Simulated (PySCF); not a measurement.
PySCF input (M06-2X/def2-TZVPD):

```python
from pyscf import gto, scf, dft

mol = gto.M(
    atom='''
    F    -0.00000000   -0.00000000   -1.31682833
    Ge    0.00000000    0.00000000    0.37035797
    ''',
    basis='def2-tzvpd',
    charge=1,
    spin=0,
    verbose=4,
)

mf = dft.RKS(mol, xc='m062x').density_fit(auxbasis='def2-universal-jkfit')
mf.grids.level = 4
mf.conv_tol = 1e-9
mf.max_cycle = 100
mf.max_memory = 1500
mf.kernel()
if not mf.converged:
    mf = mf.newton()
    mf.kernel(mf.make_rdm1())
mf.analyze()
```

Output:

```
PySCF version 2.14.0

[INPUT] verbose = 4
[INPUT] num. atoms = 2
[INPUT] num. electrons = 40
[INPUT] charge = 1
[INPUT] spin (= nelec alpha-beta = 2S) = 0
[INPUT] symmetry False subgroup None
[INPUT] Mole.unit = angstrom
[INPUT] Symbol           X                Y                Z      unit          X                Y                Z       unit  Magmom
[INPUT]  1 F      0.000000000000   0.000000000000  -1.316828330000 AA    0.000000000000   0.000000000000  -2.488444896768 Bohr   0.0
[INPUT]  2 Ge     0.000000000000   0.000000000000   0.370357970000 AA    0.000000000000   0.000000000000   0.699875131350 Bohr   0.0

nuclear repulsion = 90.3297026208428
number of shells = 32
number of NR pGTOs = 161
number of NR cGTOs = 94
basis = def2-tzvpd
ecp = {}

******** <class 'pyscf.df.df_jk.DFRKS'> ********
method = DFRKS
initial guess = minao
damping factor = 0
level_shift factor = 0
DIIS = <class 'pyscf.scf.diis.CDIIS'>
diis_start_cycle = 1
diis_space = 8
diis_damp = 0
SCF conv_tol = 1e-09
SCF conv_tol_grad = None
SCF max_cycles = 100
direct_scf = False
XC library pyscf.dft.libxc version 7.1.2
    S. Lehtola, C. Steigemann, M. J. T. Oliveira, and M. A. L. Marques,  SoftwareX 7, 1–5 (2018)
XC functionals = m062x
    Y. Zhao and D. G. Truhlar,  Theor. Chem. Acc. 120, 215 (2008)
    Y. Zhao and D. G. Truhlar,  Theor. Chem. Acc. 120, 215 (2008)
radial grids:
    Treutler-Ahlrichs [JCP 102, 346 (1995); DOI:10.1063/1.469408] (M4) radial grids

becke partition: Becke, JCP 88, 2547 (1988); DOI:10.1063/1.454033
pruning grids: <function nwchem_prune>
grids dens level: 4
symmetrized grids: False
atomic radii adjust function: <function treutler_atomic_radii_adjust>
small_rho_cutoff = 0
Set gradient conv threshold to 3.16228e-05
Initial guess from minao.
tot grids = 59024
******** <class 'pyscf.df.df.DF'> ********
auxbasis = def2-universal-jkfit
init E= -2176.16548361019
  HOMO = -0.370381871799573  LUMO = -0.0825743643793531  gap/eV = 7.83164
cycle= 1 E= -2176.493584809  delta_E= -0.328  |g|= 0.692  |ddm|= 1.26
  HOMO = -0.651274688623186  LUMO = -0.366806119904246  gap/eV = 7.74078
cycle= 2 E= -2176.4042901504  delta_E= 0.0893  |g|= 1.11  |ddm|= 1.13
  HOMO = -0.713934575652111  LUMO = -0.344351593374222  gap/eV = 10.05687
cycle= 3 E= -2176.58017961938  delta_E= -0.176  |g|= 0.121  |ddm|= 0.516
  HOMO = -0.69754746837669  LUMO = -0.330860033884795  gap/eV = 9.97807
cycle= 4 E= -2176.58165137663  delta_E= -0.00147  |g|= 0.0341  |ddm|= 0.0794
  HOMO = -0.694259120903254  LUMO = -0.325709574229358  gap/eV = 10.02874
cycle= 5 E= -2176.58178651445  delta_E= -0.000135  |g|= 0.00459  |ddm|= 0.0285
  HOMO = -0.694414754738681  LUMO = -0.326048217278785  gap/eV = 10.02376
cycle= 6 E= -2176.58179081234  delta_E= -4.3e-06  |g|= 0.000955  |ddm|= 0.00439
  HOMO = -0.694479794320159  LUMO = -0.326152525022728  gap/eV = 10.02270
cycle= 7 E= -2176.58179105285  delta_E= -2.41e-07  |g|= 0.00018  |ddm|= 0.00159
  HOMO = -0.694462612375055  LUMO = -0.326160284043537  gap/eV = 10.02202
cycle= 8 E= -2176.58179107116  delta_E= -1.83e-08  |g|= 2.49e-05  |ddm|= 0.0004
  HOMO = -0.694459329825918  LUMO = -0.326160952480906  gap/eV = 10.02191
cycle= 9 E= -2176.58179107158  delta_E= -4.24e-10  |g|= 2.61e-06  |ddm|= 5.11e-05
  HOMO = -0.694459237975302  LUMO = -0.326161010640249  gap/eV = 10.02191
Extra cycle  E= -2176.58179107158  delta_E= -2.27e-12  |g|= 2.83e-06  |ddm|= 5.79e-06
converged SCF energy = -2176.58179107158
**** SCF Summaries ****
Total Energy =                       -2176.581791071582302
Nuclear Repulsion Energy =              90.329702620842767
One-electron Energy =                -3201.428176218402314
Two-electron Energy =                  934.516682525977103
Two-electron Coulomb Energy =         1023.790855772092300
DFT Exchange-Correlation Energy =      -89.274173246115154
HOMO-LUMO gap [eV] =                    10.021905234495833
**** MO energy ****
MO #1   energy= -401.391469211946  occ= 2
MO #2   energy= -50.8966256844778  occ= 2
MO #3   energy= -45.4206612628014  occ= 2
MO #4   energy= -45.4206612628013  occ= 2
MO #5   energy= -45.4177504151539  occ= 2
MO #6   energy= -25.5024208478339  occ= 2
MO #7   energy= -6.86321679698452  occ= 2
MO #8   energy= -5.02649386374524  occ= 2
MO #9   energy= -5.0264938637452   occ= 2
MO #10  energy= -5.01766946138632  occ= 2
MO #11  energy= -1.7678086965981   occ= 2
MO #12  energy= -1.76529869858119  occ= 2
MO #13  energy= -1.76529848546067  occ= 2
MO #14  energy= -1.75751691944264  occ= 2
MO #15  energy= -1.7575169194426   occ= 2
MO #16  energy= -1.56987982173298  occ= 2
MO #17  energy= -0.885007880288533 occ= 2
MO #18  energy= -0.781839100158481 occ= 2
MO #19  energy= -0.781839100158446 occ= 2
MO #20  energy= -0.694459237975302 occ= 2
MO #21  energy= -0.326161010640249 occ= 0
MO #22  energy= -0.326161010640132 occ= 0
MO #23  energy= -0.206638402985035 occ= 0
MO #24  energy= -0.135814400075156 occ= 0
MO #25  energy= -0.0873510625024714 occ= 0
MO #26  energy= -0.0873509786886168 occ= 0
MO #27  energy= -0.0598801828396906 occ= 0
MO #28  energy= -0.0598801828396424 occ= 0
MO #29  energy= -0.0516657370322911 occ= 0
MO #30  energy= -0.0459918584914539 occ= 0
MO #31  energy= -0.0459918584913869 occ= 0
MO #32  energy= -0.019738865245952 occ= 0
MO #33  energy= 0.110448763411523  occ= 0
MO #34  energy= 0.114302939696332  occ= 0
MO #35  energy= 0.114303166396384  occ= 0
MO #36  energy= 0.132323278049648  occ= 0
MO #37  energy= 0.132323278049682  occ= 0
MO #38  energy= 0.16925064421842   occ= 0
MO #39  energy= 0.208051372679534  occ= 0
MO #40  energy= 0.208051372679546  occ= 0
MO #41  energy= 0.249946372742203  occ= 0
MO #42  energy= 0.323906365482468  occ= 0
MO #43  energy= 0.323907755242521  occ= 0
MO #44  energy= 0.340399213466171  occ= 0
MO #45  energy= 0.469466936358039  occ= 0
MO #46  energy= 0.469466936358048  occ= 0
MO #47  energy= 0.548677921891972  occ= 0
MO #48  energy= 0.60822516637645   occ= 0
MO #49  energy= 0.608225166376472  occ= 0
MO #50  energy= 0.751424581969044  occ= 0
MO #51  energy= 0.751424581969076  occ= 0
MO #52  energy= 0.777129923575545  occ= 0
MO #53  energy= 0.777130984622641  occ= 0
MO #54  energy= 0.800184338218113  occ= 0
MO #55  energy= 0.800184338218127  occ= 0
MO #56  energy= 0.834681923941263  occ= 0
MO #57  energy= 0.867893194132059  occ= 0
MO #58  energy= 0.867893516029239  occ= 0
MO #59  energy= 0.894132729779084  occ= 0
MO #60  energy= 0.955839698055996  occ= 0
MO #61  energy= 1.08081583300781   occ= 0
MO #62  energy= 1.08081583300795   occ= 0
MO #63  energy= 1.21560190899713   occ= 0
MO #64  energy= 2.04464340944024   occ= 0
MO #65  energy= 2.04470721394831   occ= 0
MO #66  energy= 2.22250288942349   occ= 0
MO #67  energy= 2.2225028894235    occ= 0
MO #68  energy= 2.25544863721894   occ= 0
MO #69  energy= 2.43213579599605   occ= 0
MO #70  energy= 2.43213601070997   occ= 0
MO #71  energy= 2.50675535414671   occ= 0
MO #72  energy= 2.50675535414672   occ= 0
MO #73  energy= 2.67845550902311   occ= 0
MO #74  energy= 3.16242175843713   occ= 0
MO #75  energy= 3.16242175843721   occ= 0
MO #76  energy= 3.5779432848929    occ= 0
MO #77  energy= 3.57794328489293   occ= 0
MO #78  energy= 3.61180788766461   occ= 0
MO #79  energy= 3.84474099105833   occ= 0
MO #80  energy= 4.07231175570871   occ= 0
MO #81  energy= 5.42780709406409   occ= 0
MO #82  energy= 6.65944043906311   occ= 0
MO #83  energy= 6.65944043906318   occ= 0
MO #84  energy= 6.66345034070056   occ= 0
MO #85  energy= 6.66345527810114   occ= 0
MO #86  energy= 6.76112149701923   occ= 0
MO #87  energy= 6.76112149701926   occ= 0
MO #88  energy= 6.8491283356009    occ= 0
MO #89  energy= 8.20227147447889   occ= 0
MO #90  energy= 8.20227309106992   occ= 0
MO #91  energy= 8.3187209691952    occ= 0
MO #92  energy= 8.31872096919524   occ= 0
MO #93  energy= 8.69687332889637   occ= 0
MO #94  energy= 56.8839220224288   occ= 0
 ** Mulliken pop on meta-lowdin orthogonal AOs  **
 ** Mulliken pop  **
pop of  0 F 1s            1.99999
pop of  0 F 2s            1.86294
pop of  0 F 3s            0.00124
pop of  0 F 4s            0.00085
pop of  0 F 5s            0.00097
pop of  0 F 6s            0.00052
pop of  0 F 2px           1.87688
pop of  0 F 2py           1.87688
pop of  0 F 2pz           1.76202
pop of  0 F 3px           0.00010
pop of  0 F 3py           0.00010
pop of  0 F 3pz           0.00069
pop of  0 F 4px           0.00154
pop of  0 F 4py           0.00154
pop of  0 F 4pz           0.00197
pop of  0 F 5px           0.00111
pop of  0 F 5py           0.00111
pop of  0 F 5pz           0.00040
pop of  0 F 3dxy          0.00000
pop of  0 F 3dyz          0.00323
pop of  0 F 3dz^2         0.00549
pop of  0 F 3dxz          0.00323
pop of  0 F 3dx2-y2       0.00000
pop of  0 F 4dxy          0.00000
pop of  0 F 4dyz          0.00129
pop of  0 F 4dz^2         0.00219
pop of  0 F 4dxz          0.00129
pop of  0 F 4dx2-y2       0.00000
pop of  0 F 5dxy          0.00000
pop of  0 F 5dyz          0.00029
pop of  0 F 5dz^2         0.00041
pop of  0 F 5dxz          0.00029
pop of  0 F 5dx2-y2       0.00000
pop of  0 F 4f-3          0.00000
pop of  0 F 4f-2          0.00000
pop of  0 F 4f-1          0.00005
pop of  0 F 4f+0          0.00014
pop of  0 F 4f+1          0.00005
pop of  0 F 4f+2          0.00000
pop of  0 F 4f+3          0.00000
pop of  1 Ge 1s           1.99998
pop of  1 Ge 2s           1.99966
pop of  1 Ge 3s           1.99858
pop of  1 Ge 4s           1.86509
pop of  1 Ge 5s           0.00610
pop of  1 Ge 6s           0.00183
pop of  1 Ge 7s           0.00084
pop of  1 Ge 2px          1.99996
pop of  1 Ge 2py          1.99996
pop of  1 Ge 2pz          1.99996
pop of  1 Ge 3px          1.99979
pop of  1 Ge 3py          1.99979
pop of  1 Ge 3pz          1.99984
pop of  1 Ge 4px          0.10486
pop of  1 Ge 4py          0.10486
pop of  1 Ge 4pz          0.46791
pop of  1 Ge 5px          0.00284
pop of  1 Ge 5py          0.00284
pop of  1 Ge 5pz          0.01305
pop of  1 Ge 6px          0.00029
pop of  1 Ge 6py          0.00029
pop of  1 Ge 6pz          0.00024
pop of  1 Ge 3dxy         1.99999
pop of  1 Ge 3dyz         1.99994
pop of  1 Ge 3dz^2        1.99949
pop of  1 Ge 3dxz         1.99994
pop of  1 Ge 3dx2-y2      1.99999
pop of  1 Ge 4dxy         0.00000
pop of  1 Ge 4dyz         0.00391
pop of  1 Ge 4dz^2        0.00542
pop of  1 Ge 4dxz         0.00391
pop of  1 Ge 4dx2-y2      0.00000
pop of  1 Ge 5dxy         0.00000
pop of  1 Ge 5dyz         0.00165
pop of  1 Ge 5dz^2        0.00120
pop of  1 Ge 5dxz         0.00165
pop of  1 Ge 5dx2-y2      0.00000
pop of  1 Ge 6dxy         0.00000
pop of  1 Ge 6dyz         0.00035
pop of  1 Ge 6dz^2        0.00015
pop of  1 Ge 6dxz         0.00035
pop of  1 Ge 6dx2-y2      0.00000
pop of  1 Ge 7dxy         0.00000
pop of  1 Ge 7dyz         0.00017
pop of  1 Ge 7dz^2        0.00026
pop of  1 Ge 7dxz         0.00017
pop of  1 Ge 7dx2-y2      0.00000
pop of  1 Ge 4f-3         0.00000
pop of  1 Ge 4f-2         0.00000
pop of  1 Ge 4f-1         0.00174
pop of  1 Ge 4f+0         0.00059
pop of  1 Ge 4f+1         0.00174
pop of  1 Ge 4f+2         0.00000
pop of  1 Ge 4f+3         0.00000
 ** Mulliken atomic charges  **
charge of    0F =     -0.40882
charge of    1Ge =      1.40882

WARN: System has nonzero charge 1; the dipole moment is origin-dependent.
Location of origin: [0. 0. 0.]

Dipole moment(X, Y, Z, Debye):  0.00000, -0.00000,  2.99327
```
